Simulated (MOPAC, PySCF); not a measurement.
[W(NH2)2(CH3)4], neutral singlet in the gas phase. 

Cartesian coordinates (Å):
```xyz
23

W      0.0069     0.0780    -0.2207
N     -1.4883     1.3139    -0.5183
H     -1.7533     1.5114    -1.4827
H     -2.0888     1.7866     0.1501
N      1.0329     0.8283    -1.7269
H      1.2557     1.8222    -1.7965
H      1.7532     0.3012    -2.2237
C      0.0177    -1.7340     1.0373
H     -1.0318    -2.0503     1.1772
H      0.4822    -1.6373     2.0282
H      0.5273    -2.5469     0.4884
C      1.9106     0.2953     0.8235
H      2.2879     1.3288     0.7226
H      2.6072    -0.3592     0.2600
H      1.9392     0.0038     1.8811
C     -0.6127     0.7564     1.8070
H     -0.0761     0.3141     2.6553
H     -1.6891     0.5470     1.9384
H     -0.4572     1.8499     1.8336
C     -0.6754    -1.5048    -1.5210
H     -1.1436    -1.0246    -2.3977
H     -1.3755    -2.2367    -1.0948
H      0.2163    -2.0555    -1.8757
```
Charge 0, spin multiplicity 1.

All levels are single points at this geometry (r2SCAN-D4/def2-SVP); Pople sets use spherical d functions. Orbital energies aren't observables, and empty levels follow the basis.

PM6 in MOPAC gives gap (eV) = 8.26.

Task: Estimate the gap (eV) from each of these levels: PBE-D3(BJ)/def2-TZVP in PySCF; TPSSh-D3(BJ)/def2-TZVP in PySCF; BP86/6-31G* (LANL2DZ on W) in PySCF; M06-2X/6-31G* (LANL2DZ on W) in PySCF; PBE/6-31G* (LANL2DZ on W) in PySCF; SVWN5/6-31G* (LANL2DZ on W) in PySCF; HF/6-31G* (LANL2DZ on W) in PySCF; PM7 in MOPAC.

Result: 
| level | gap (eV) |
|---|---|
| PBE-D3(BJ)/def2-TZVP in PySCF | 3.03 |
| TPSSh-D3(BJ)/def2-TZVP in PySCF | 4.02 |
| BP86/6-31G* (LANL2DZ on W) in PySCF | 2.95 |
| M06-2X/6-31G* (LANL2DZ on W) in PySCF | 7.25 |
| PBE/6-31G* (LANL2DZ on W) in PySCF | 2.95 |
| SVWN5/6-31G* (LANL2DZ on W) in PySCF | 2.89 |
| HF/6-31G* (LANL2DZ on W) in PySCF | 11.53 |
| PM7 in MOPAC | 9.89 |
